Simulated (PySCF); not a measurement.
Heavy-atom effects in [InMe4]- (SMILES [CH3][In-]([CH3])([CH3])[CH3])

Geometry:
```json
{"atom": "In1", "x (Å)": "0.000", "y (Å)": "-0.004", "z (Å)": "0.003"}
{"atom": "C2", "x (Å)": "0.000", "y (Å)": "-0.024", "z (Å)": "2.245"}
{"atom": "H3", "x (Å)": "-1.026", "y (Å)": "0.069", "z (Å)": "2.647"}
{"atom": "H4", "x (Å)": "0.591", "y (Å)": "0.813", "z (Å)": "2.658"}
{"atom": "H5", "x (Å)": "0.427", "y (Å)": "-0.959", "z (Å)": "2.648"}
{"atom": "C6", "x (Å)": "2.112", "y (Å)": "0.011", "z (Å)": "-0.747"}
{"atom": "H7", "x (Å)": "2.151", "y (Å)": "-0.085", "z (Å)": "-1.846"}
{"atom": "H8", "x (Å)": "2.705", "y (Å)": "-0.820", "z (Å)": "-0.323"}
{"atom": "H9", "x (Å)": "2.628", "y (Å)": "0.951", "z (Å)": "-0.479"}
{"atom": "C10", "x (Å)": "-1.058", "y (Å)": "1.836", "z (Å)": "-0.721"}
{"atom": "H11", "x (Å)": "-0.967", "y (Å)": "1.954", "z (Å)": "-1.815"}
{"atom": "H12", "x (Å)": "-0.644", "y (Å)": "2.748", "z (Å)": "-0.254"}
{"atom": "H13", "x (Å)": "-2.136", "y (Å)": "1.803", "z (Å)": "-0.483"}
{"atom": "C14", "x (Å)": "-1.058", "y (Å)": "-1.826", "z (Å)": "-0.764"}
{"atom": "H15", "x (Å)": "-2.063", "y (Å)": "-1.924", "z (Å)": "-0.319"}
{"atom": "H16", "x (Å)": "-0.503", "y (Å)": "-2.752", "z (Å)": "-0.528"}
{"atom": "H17", "x (Å)": "-1.187", "y (Å)": "-1.789", "z (Å)": "-1.861"}
```

Total charge -1.

Level of theory for the GIAO shieldings: PBE0/pcSseg-1 (x2c-TZVPall-2c with s functions decontracted on In), gas phase, Gaussian nuclear model, PBE0-D3(BJ)/def2-SVP geometry (PySCF 2.14.0).

Equivalent atoms are averaged.

Isotropic shieldings, scalar-relativistic X2C:
```json
{"atoms": "In1", "σ (ppm)": "2814"}
{"atoms": "C2/C6/C10/C14", "σ (ppm)": "199.9"}
{"atoms": "H3/H4/H5/H7/H8/H9/H11/H12/H13/H15/H16/H17", "σ (ppm)": "32.46"}
```

(1) Give the shieldings of the two-component calculation and the changes.

(2) How much does spin–orbit coupling lower the total energy, and what happens to the HOMO–LUMO gap?

## Answers

(1) 
```tsv
atoms	place against the nearest atom past Zn	spin change	σ, full (ppm)
In1	itself	+784	3598
C2/C6/C10/C14	bonded	-0.2	199.7
H3/H4/H5/H7/H8/H9/H11/H12/H13/H15/H16/H17	2 bonds away	-0.06	32.40
```

Spin change: spin–orbit X2C less spin-free X2C; at a heavy nucleus it also holds the spin-dependent field terms, which shield all compounds of the element alike (a few ppm at F already). Among H and C the largest spin change is at C2/C6/C10/C14 (bonded): deshielded by 0.2 ppm, so its chemical shift rises against a spin-free estimate.

(2) With screened-nuclear spin–orbit coupling the energy falls by 19.7 eV, nearly all of it in the cores of the heavy atoms; the gap goes from 6.89 to 6.85 eV.

Cost: of two timed runs behind this (inputs of 17 atoms), the shorter took 58 s of wall time and the longer 2.8 min, on one thread of Arm Neoverse V1. The hosts were shared, so the times are rough.
